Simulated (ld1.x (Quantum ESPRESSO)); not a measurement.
# BLYP TM dataset for francium (Fr), scalar-relativistic all-electron reference.

* Element: Fr
* Generator: ld1.x (Quantum ESPRESSO) 7.5
* Type: norm-conserving Troullier–Martins (Kleinman–Bylander form)
* Functional: BLYP
* Relativity: scalar-relativistic
* Frozen core: [Xe] 4f14 5d10 6s2
* Valence charge: 7
* Reference configuration: 6p6 6d0 7s0.75 7p0 (charge +0.25)
* Partial waves: 6p (bound): rc 3.50 bohr; 6d (bound, empty): rc 4.20 bohr; 7s (bound): rc 3.70 bohr
* Local potential: the s channel
* Core correction: a·sin(br)/r model core inside 2.05 bohr

All-electron outer shells of the reference configuration (BLYP, scalar-relativistic, ld1.x):

| shell | level (eV) | outermost node (bohr) | outermost maximum (bohr) |
| --- | --- | --- | --- |
| 5d | -58.53 | 0.47 | 0.90 |
| 6s | -29.46 | 0.88 | 1.58 |
| 6p | -13.17 | 1.01 | 1.93 |
| 7s | -3.05 | 2.12 | 4.41 |
| 7p | -1.23 | 2.79 | 6.58 |
| 6d | -1.00 | 1.29 | 3.99 |

What the tests gave:

- Cutoffs needed: 8 Ry and 12 Ry (the cutoffs (Ry, on a coarse ladder) from which the occupation-weighted sum of valence levels, in a spherical-Bessel basis at the reference potential, stays within 10 and 1 mRy of its value at 400 Ry)
- Ghost test: no extra level below or beside the all-electron valence levels (p, d, s, f tested) (spherical-Bessel basis up to 400 Ry, 20 bohr box)
- Largest excitation error: -120 meV (all-electron minus pseudo) for 6p5 6d0 7s1 7p0, out of 7 test configurations

Generation and tests took about 2 s on one core of a shared server CPU.
